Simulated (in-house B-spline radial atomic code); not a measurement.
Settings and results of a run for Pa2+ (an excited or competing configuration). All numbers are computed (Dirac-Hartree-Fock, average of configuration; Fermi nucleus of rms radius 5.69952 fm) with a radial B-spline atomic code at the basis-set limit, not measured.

Command:
```bash
python run_scf.py task.json out
```
Settings (nuclear radius in fm, mass in u):
```
Z                91
configuration    [Xe] 4f14 5d9 5f4 6s2 6p6
hamiltonian      dirac
method           hf
spin_polarised   False
nucleus          fermi
rms_radius       5.69952
atomic_mass      231.03588
speed_of_light   137.035999084
```

Output (hartree, bohr):
```
 radial grid: 80 intervals, B-splines of order 8, outer radius 60 bohr

 iter        energy (Eh)    residual
    1      -27261.347396    1.64e+00
    2      -27267.689235    2.95e-01
    3      -27269.868508    8.37e-02
    4      -27270.083352    2.58e-02
    5      -27270.101924    1.11e-02
    6      -27270.106985    3.58e-03
    7      -27270.107498    9.34e-04
    8      -27270.107544    2.36e-04
    9      -27270.107546    3.02e-05
   10      -27270.107546    6.15e-06
   11      -27270.107546    2.28e-07

 total energy                    -27270.10755
 kinetic                           33143.0145
 electron-nucleus                 -70114.2197
 electron-electron                  9701.0976

 first-order corrections (not in the total)
   Gaunt                            40.3683
   retardation                      -4.2599
   frequency dependence             -0.9510
   self-energy                      32.3185
   Uehling                          -7.9281
   Wichmann-Kroll                    0.4167
   recoil                            0.0371

 orbital      occ     eigenvalue          <r>       <r^2>       <1/r>       r_max    small
 1s1/2      2.000     -4168.3553    0.0138786 0.000270169     120.093    0.008292  1.24e-01
 2s1/2      2.000      -782.5598    0.0574761  0.00398487     30.3019     0.04935  2.92e-02
 2p1/2      2.000      -753.3299    0.0466716  0.00275898     30.2159     0.03538  2.93e-02
 2p3/2      4.000      -619.9384     0.056722  0.00392222     22.4899     0.04415  2.49e-02
 3s1/2      2.000      -200.2051     0.149452   0.0257247     11.0511      0.1391  1.00e-02
 3p1/2      2.000      -186.9643      0.14064   0.0231862     10.9468       0.129  9.97e-03
 3p3/2      4.000      -155.9942     0.158672   0.0292901     8.91485      0.1463  8.69e-03
 3d3/2      4.000      -135.0569     0.137146   0.0220812      8.7973      0.1128  8.55e-03
 3d5/2      6.000      -128.7854     0.142496   0.0237109     8.38146      0.1175  8.22e-03
 4s1/2      2.000       -52.6424     0.325492    0.119668     4.71967      0.3101  3.59e-03
 4p1/2      2.000       -46.6551     0.324297    0.119742     4.60842      0.3065  3.49e-03
 4p3/2      4.000       -38.5254      0.35904    0.146453     3.93386      0.3396  3.04e-03
 4d3/2      4.000       -28.9231      0.35705    0.146952     3.74296      0.3282  2.82e-03
 4d5/2      6.000       -27.4118     0.367774    0.155675       3.598       0.338  2.70e-03
 5s1/2      2.000       -12.4244     0.685801    0.525188     2.06188      0.6489  1.11e-03
 5p1/2      2.000       -10.0201      0.71483    0.573278     1.95314      0.6687  1.02e-03
 5p3/2      4.000        -8.1254     0.789662    0.699281     1.70983      0.7369  8.68e-04
 4f5/2      6.000       -14.7729     0.358683     0.15069     3.31779      0.2893  2.34e-03
 4f7/2      8.000       -14.3880     0.364014    0.155048      3.2634      0.2937  2.29e-03
 5d3/2      3.600        -4.5355     0.890534    0.901412     1.48846      0.8004  6.86e-04
 5d5/2      5.400        -4.2488     0.918375    0.958457     1.43445      0.8241  6.49e-04
 5f5/2      1.714        -0.6759      1.52409     2.88133     0.87904       1.097  2.65e-04
 5f7/2      2.286        -0.6524      1.56943     3.06633    0.855233       1.117  2.52e-04
 6s1/2      2.000        -2.4331      1.54156     2.65666     0.85646       1.402  2.57e-04
 6p1/2      2.000        -1.6744      1.70809     3.27694    0.766516       1.526  2.11e-04
 6p3/2      4.000        -1.3457      1.93054     4.18635     0.66412       1.712  1.64e-04
```

Cost of the run: 1.7 s on 1 thread of x86-64 server CPU, on a shared host.

For the Dirac Hamiltonian the kinetic term is c α·p + (β - 1)c².
